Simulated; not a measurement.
Input: A basis named .json is the Basis Set Exchange file of that set.

Input:
```yaml
crystal:
  periodic: [false, false, false]
  atoms:
    - {symbol: F, position_ang: [-1.06766455, 0.17829164, 0.08160524]}
    - {symbol: B, position_ang: [0.01285037, -0.42597947, -0.36382718]}
    - {symbol: O, position_ang: [1.19309114, 0.06565907, 0.13558608]}
basis:
  gaussian:
    orbitals: cc-pwCVTZ.json
magnetization: {spin_polarized: true, initial_magnetization: 2}
correlation: {method: ccsd_t, electrons: outside_noble_gas}
```

**Question.** Which total energy does the run end on?

**Answer.** -199.59838 Eh (CCSD(T)/cc-pwCVTZ). The basis has 129 functions.
